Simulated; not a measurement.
Geometry optimisation, RKS LDA/STO-3G.

input.yaml

```yaml
crystal:
  periodic: [false, false, false]
  atoms:
    - { symbol: Si, position_ang: [0.0, 0.0, 0.0] }
    - { symbol: Si, position_ang: [0.0, 0.0, 2.22] }
    - { symbol: H, position_ang: [-1.3148, -0.4067, 2.7074] }
    - { symbol: H, position_ang: [1.0096, -0.9353, 2.7074] }
    - { symbol: H, position_ang: [0.3052, 1.342, 2.7074] }
    - { symbol: F, position_ang: [1.4994, 0.0, -0.5295] }
    - { symbol: "N", position_ang: [-0.8572, 1.4851, -0.6061] }
    - { symbol: H, position_ang: [-1.8773, 1.43, -0.8888] }
    - { symbol: H, position_ang: [-0.3367, 2.4058, -0.6766] }
    - { symbol: "N", position_ang: [-0.8572, -1.4851, -0.6061] }
    - { symbol: H, position_ang: [-1.3922, -2.1014, 0.0704] }
    - { symbol: H, position_ang: [-0.8219, -1.7344, -1.6357] }
basis:
  gaussian: { orbitals: STO-3G }
hamiltonian:
  xc: lda
relax:
  f_tol: 0.02
  max_steps: 40
```

Launched with:

```bash
$ dft run input.yaml --threads 1 --pin off --max-ram 2048MiB --backend cpu --events-out ev --progress --plain --runs-dir out
```

Problem. Where does it end, and by what steps?

Solution. The run ended unconverged. The force dipped under the threshold on the way, but the program's further checks kept it going. Limits of this set-up: minimal basis. After 39 steps the energy has fallen by 0.676 eV; H11 moved furthest, 0.82 Å.

```json
{"step": "0", "energy less start (eV)": "0.0000", "largest force component (eV/Å)": "4.104", "accepted": "yes"}
{"step": "2", "energy less start (eV)": "-0.5910", "largest force component (eV/Å)": "0.213", "accepted": "yes"}
{"step": "4", "energy less start (eV)": "-0.6149", "largest force component (eV/Å)": "0.202", "accepted": "yes"}
{"step": "6", "energy less start (eV)": "-0.6335", "largest force component (eV/Å)": "0.395", "accepted": "yes"}
{"step": "8", "energy less start (eV)": "-0.6575", "largest force component (eV/Å)": "0.233", "accepted": "yes"}
{"step": "10", "energy less start (eV)": "-0.6644", "largest force component (eV/Å)": "0.127", "accepted": "yes"}
{"step": "12", "energy less start (eV)": "-0.6678", "largest force component (eV/Å)": "0.028", "accepted": "yes"}
{"step": "14", "energy less start (eV)": "-0.6689", "largest force component (eV/Å)": "0.036", "accepted": "yes"}
{"step": "16", "energy less start (eV)": "-0.6695", "largest force component (eV/Å)": "0.051", "accepted": "yes"}
{"step": "18", "energy less start (eV)": "-0.6442", "largest force component (eV/Å)": "0.575", "accepted": "no"}
{"step": "20", "energy less start (eV)": "-0.6704", "largest force component (eV/Å)": "0.116", "accepted": "yes"}
{"step": "22", "energy less start (eV)": "-0.6714", "largest force component (eV/Å)": "0.015", "accepted": "yes"}
{"step": "24", "energy less start (eV)": "-0.6713", "largest force component (eV/Å)": "0.190", "accepted": "no"}
{"step": "26", "energy less start (eV)": "-0.6725", "largest force component (eV/Å)": "0.013", "accepted": "yes"}
{"step": "28", "energy less start (eV)": "-0.6737", "largest force component (eV/Å)": "0.122", "accepted": "yes"}
{"step": "30", "energy less start (eV)": "-0.6745", "largest force component (eV/Å)": "0.038", "accepted": "yes"}
{"step": "32", "energy less start (eV)": "-0.6747", "largest force component (eV/Å)": "0.124", "accepted": "no"}
{"step": "34", "energy less start (eV)": "-0.6752", "largest force component (eV/Å)": "0.088", "accepted": "no"}
{"step": "36", "energy less start (eV)": "-0.6758", "largest force component (eV/Å)": "0.029", "accepted": "yes"}
{"step": "38", "energy less start (eV)": "-0.6760", "largest force component (eV/Å)": "0.038", "accepted": "yes"}
{"step": "39", "energy less start (eV)": "-0.6760", "largest force component (eV/Å)": "0.023", "accepted": "yes"}
```

```xyz
12
Properties=species:S:1:pos:R:3
Si -0.043 0.059 -0.033
Si -0.048 0.024 2.237
H -1.362 0.340 2.766
H 0.322 -1.281 2.754
H 0.880 0.988 2.797
F 1.497 0.198 -0.578
N -0.905 1.318 -0.908
H -1.941 1.257 -0.753
H -0.629 2.292 -0.632
N -0.871 -1.378 -0.539
H -0.609 -2.273 -0.074
H -0.934 -1.543 -1.567
```

The run took 83 s on 1 thread of Arm Neoverse V1 (shared host), peak memory 0.12 GiB.
